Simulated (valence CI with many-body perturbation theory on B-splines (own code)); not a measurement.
**Ds38+: what each term of the Hamiltonian does**

Computed by configuration interaction combined with many-body perturbation theory (CI+MBPT): four valence electrons over a frozen Dirac-Fock core [Xe] 4f14, a basis of 9 s, 9 p, 10 d, 8 f, 5 g, 3 h, 1 i functions for each j, with the one-electron correlation potential Σ1 (screened to all orders), the two-electron term Σ2, the three-electron term Σ3, Breit, model QED; selected single and double excitations, second order for the rest (own B-spline code, finite nucleus).

No measured spectrum was set against this ion. As an estimate, large intervals hold to a few tenths of a per cent, small ones and those within an open d or f shell to about a per cent. The list stops below the first excitations out of the core. Only levels of the ground parity were solved; by the run's estimate the other parity begins above the list, which can be wrong where configurations are misplaced.

Each rung adds one term. CI alone is the Dirac-Coulomb CI over the frozen core; QED comes last and gives the full result, which names the levels. Energies are above (5d3/2^4) J=0 on the same rung, in cm⁻¹.

Levels are named by their leading jj configuration (3d3/2^4 stands for four electrons in 3d with j = 3/2), which in mixed levels can hold well under half, so a name can repeat and another be missing. Letters in brackets count levels of one name in rising energy.

```csv
Level,CI alone,Σ1,Σ2,Σ3,Breit,QED,Full
(5d3/2^3 5d5/2) J=1,264320,+2132,+949,+315,-3871,+614,264458
(5d3/2^3 5d5/2) J=4,300484,+2155,-1216,-117,-4351,+616,297571
(5d3/2^3 5d5/2) J=2,306627,+2180,-587,-102,-4115,+624,304625
(5d3/2^3 5d5/2) J=3,315123,+2173,-1447,-256,-4143,+621,312072
(5d3/2^2 5d5/2^2) J=2 [a],551011,+4238,+1608,+231,-7713,+1220,550596
(5d3/2^2 5d5/2^2) J=0 [a],551447,+4256,+2671,-27,-7634,+1227,551938
(5d3/2^2 5d5/2^2) J=4 [a],563562,+4284,+501,+188,-8139,+1229,561625
(5d3/2^2 5d5/2^2) J=3 [a],566271,+4283,+467,-47,-7951,+1230,564253
(5d3/2^2 5d5/2^2) J=5,579988,+4292,-1018,-93,-8368,+1227,576027
(5d3/2^2 5d5/2^2) J=6,591067,+4308,-1965,+13,-8684,+1228,585967
(5d3/2^2 5d5/2^2) J=1,588520,+4295,+807,-243,-7836,+1232,586776
(5d3/2^2 5d5/2^2) J=3 [b],596908,+4277,-348,-309,-8034,+1225,593720
(5d3/2^2 5d5/2^2) J=4 [b],602675,+4303,-702,-681,-8293,+1230,598532
(5d3/2^2 5d5/2^2) J=2 [b],603690,+4295,+96,-403,-8020,+1231,600888
(5d3/2^2 5d5/2^2) J=2 [c],633676,+4285,+1512,-680,-7793,+1230,632230
(5d3/2^2 5d5/2^2) J=4 [c],649178,+4309,-1682,-779,-8056,+1232,644202
(5d3/2^2 5d5/2^2) J=2 [d],680606,+4335,-898,-1340,-7824,+1240,676119
(5d3/2^2 5d5/2^2) J=0 [b],722255,+4366,+311,-1682,-7627,+1251,718873
(5d3/2 5d5/2^3) J=4 [a],850485,+6390,+2512,-117,-11854,+1841,849256
(5d3/2 5d5/2^3) J=3 [a],851748,+6376,+3031,-264,-11660,+1839,851070
(5d3/2 5d5/2^3) J=1 [a],863316,+6371,+3924,-493,-11489,+1839,863468
(5d3/2 5d5/2^3) J=5,873424,+6419,+991,-310,-12194,+1845,870175
(5d3/2 5d5/2^3) J=6,877340,+6429,+89,-183,-12435,+1844,873084
(5d3/2 5d5/2^3) J=2 [a],888823,+6400,+2873,-528,-11733,+1844,887679
(5d3/2 5d5/2^3) J=3 [b],895944,+6403,+1893,-910,-11858,+1843,893316
(5d3/2 5d5/2^3) J=0,913609,+6384,+1773,-1844,-11662,+1839,910100
(5d3/2 5d5/2^3) J=1 [b],929263,+6403,+1993,-1191,-11434,+1843,926877
(5d3/2 5d5/2^3) J=3 [c],932181,+6421,+1405,-1191,-11721,+1846,928940
(5d3/2 5d5/2^3) J=4 [b],935075,+6410,+1424,-1191,-11906,+1842,931654
(5d3/2 5d5/2^3) J=2 [b],941488,+6386,+1369,-1629,-11616,+1837,937836
```

The middle columns are the shifts that each term adds.

Question: How does the ionisation energy move along the ladder, and which term matters most?

Answer: CI alone 1367.9, + Σ1 1370.5, + Σ2 1372.5, + Σ3 1372.4, + Breit 1371.2, + QED 1371.4 eV. The largest step is Σ1, 2.6 eV. NIST lists 1369 ± 4 eV (theoretical).

Run time: the calculation behind this took 2.6 min of wall time on one thread of AMD EPYC 7B13 (Zen 3). The host was shared, so the time is rough.
